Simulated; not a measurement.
Reactions of CH₅AlOSiTe (`[TeH]C1[O][AlH][SiH2]1`).

Isolated molecules relaxed with PBE0-D4/def2-TZVP; ΔE leaves out vibrations. CBS: MP2 limit from def2 TZ/QZ plus the TZ coupled-cluster correction, frozen cores. This one scheme is used for every species, atoms too. No spin–orbit coupling; open shells (•) take unrestricted orbitals. Spin–orbit coupling would lower the free atoms: a little for Al, C, O, Si; strongly for Te. def2 core potentials past Kr. For Te outer-core shells are correlated without core-valence functions, so the limit isn't a true one: a few kJ/mol of doubt a bond, and 10 to 20 or more in all where bonds break to atoms. One conformer a species, not always the lowest. Close contacts that the SMILES don't draw, and that count in the energies: Al···Te 2.86 Å in `O=C[Te][SiH2][AlH2]`.

(1) Order these by ΔE at CCSD(T)/CBS, lowest first. (Estimate.)
A. `[TeH]C1[O][AlH][SiH2]1` + `O=CO` → `O=C(O)[TeH]` + `C1[O][AlH][SiH2]1`
B. `[TeH]C1[O][AlH][SiH2]1` + H₂ → `C1[O][AlH][SiH2]1` + H₂Te
C. `[TeH]C1[O][AlH][SiH2]1` + `O[SiH](O)O` → `O[Si](O)(O)[TeH]` + `C1[O][AlH][SiH2]1`
D. `[TeH]C1[O][AlH][SiH2]1` → `O=C[Te][SiH2][AlH2]`
E. `[TeH]C1[O][AlH][SiH2]1` → Al• + C• + 5 H• + O• + Si• + Te•

Largest T1 diagnostic: 0.018, for Al•.

## Answers

(1) C (-74.2 kJ/mol), B (-36.4 kJ/mol), A (+3.7 kJ/mol), D (+26.5 kJ/mol), E (+3122.9 kJ/mol).

Wall-clock times of runs on species here (2 to 10 atoms): PBE0-D4/def2-TZVP relaxation (9 runs), 0.15 to 71 s each on 2 to 4 threads, plus one NVIDIA H100 GPU for one of the runs; PBE0-D4/def2-TZVP vibrational analysis (7 runs), 0.15 s to 3.6 min each on 2 to 4 threads. They ran on various AMD EPYC, Arm Neoverse and Intel Xeon processors (where recorded). Some hosts and some GPUs were shared with other jobs. The program was a development build.
